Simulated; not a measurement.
Isolated molecules relaxed with PBE0-D4/def2-TZVP; ΔE leaves out vibrations. CBS: MP2 limit from def2 TZ/QZ plus the TZ coupled-cluster correction, frozen cores. This one scheme is used for every species. DFT in def2-TZVPP. Elements past krypton have def2 core potentials. For Ga, In outer-core shells are correlated without core-valence functions, which leaves a few kJ/mol of doubt a bond. Scalar relativity is left out up to krypton. Each species was taken in one conformer, which may not be the lowest.

`[CH3][GaH][O][InH2]` + `N=CF` → `[CH3][GaH][C](=N)F` + `[OH][InH2]`  (formal exchange of groups at a Ga–O bond)

`[CH3][GaH][O][InH2]`:

Z-matrix (Å, degrees):
```
C
Ga 1 1.968
H 1 1.091 2 111.6
H 1 1.092 2 111.0 3 121.8
H 1 1.094 2 109.7 3 -119.9
O 2 1.780 1 119.2 3 17.0
H 2 1.568 1 126.2 3 -164.2
In 6 1.980 2 134.2 1 -10.0
H 8 1.710 6 112.6 2 171.2
H 8 1.718 6 115.1 2 -9.5
```

`N=CF`:

Z-matrix (Å, degrees):
```
C
N 1 1.242
F 1 1.328 2 120.0
H 1 1.092 2 129.8 3 -180.0
H 2 1.016 1 110.6 3 -180.0
```

`[CH3][GaH][C](=N)F`:

Z-matrix (Å, degrees):
```
C
Ga 1 1.954
H 1 1.090 2 112.5
H 1 1.094 2 109.2 3 -120.0
H 1 1.092 2 109.7 3 122.4
C 2 1.999 1 116.4 3 -158.0
H 2 1.566 1 126.7 3 20.5
F 6 1.367 2 118.0 1 -132.5
N 6 1.249 2 121.0 1 50.5
H 9 1.023 6 112.9 2 175.7
```

`[OH][InH2]`:

Cartesian coordinates in Å:
```
O 0.808 -0.442 -1.052
In -0.532 0.117 0.312
H 1.714 -0.278 -0.785
H 0.134 0.798 1.737
H -2.124 -0.196 -0.213
```

| level | ΔE (kJ/mol) |
| --- | --- |
| PBE | 61.5 |
| BLYP | 65.1 |
| HF/def2-TZVPP | 80.7 |
| MP2/CBS(def2) | 79.7 |

Q: What does CCSD(T)/CBS give? (Estimate.)

A: The calculation gave: +74.5 kJ/mol. The listed levels differ from it by -13.0, -9.4, 6.2, 5.2 kJ/mol.

Largest T1 diagnostic among the species: 0.017.

At CCSD(T), def2-SVP lies +16.8 kJ/mol from the extrapolated value and def2-TZVPP +1.4 kJ/mol. From PBE to PBE0 (25 % exact exchange), in def2-TZVPP and without D4, ΔE moves by +4.0 kJ/mol. Leaving LDA and LC-ωPBE aside and taking each functional with its dispersion term where it has one, the values, not all of them listed here, spread over 17.0 kJ/mol, from revPBE-D4 to BHLYP-D4. LDA lies +3.9 kJ/mol from PBE without D4.

CCSD(T)/CBS has its own doubt, a few kJ/mol and more with outer-core shells, so smaller differences from it don't rank the levels.

Wall times of runs on species here (5 to 10 atoms): revPBE-D4/def2-TZVPP single point (4 runs), 0.65 to 3.3 s each on 2 to 4 threads; LC-wPBE/def2-TZVPP single point (4 runs), 0.8 to 4.8 s each on 2 to 4 threads; PBE0-D4/def2-TZVPP single point (4 runs), 0.75 to 4.6 s each on 2 to 4 threads; CCSD(T)/def2-SVP single point (4 runs), 0.4 to 16 s each on 2 to 4 threads; CCSD(T)/def2-TZVPP single point (4 runs), 4 s to 4.6 min each on 2 to 4 threads, plus one NVIDIA H100 GPU for one of the runs; PBE0-D4/def2-TZVP relaxation (4 runs), 7 s to 4.5 min each on 2 to 4 threads, plus one NVIDIA H100 GPU for one of the runs. They ran on various AMD EPYC and Arm Neoverse processors. The hosts and some GPUs were shared, and the program was a development build.
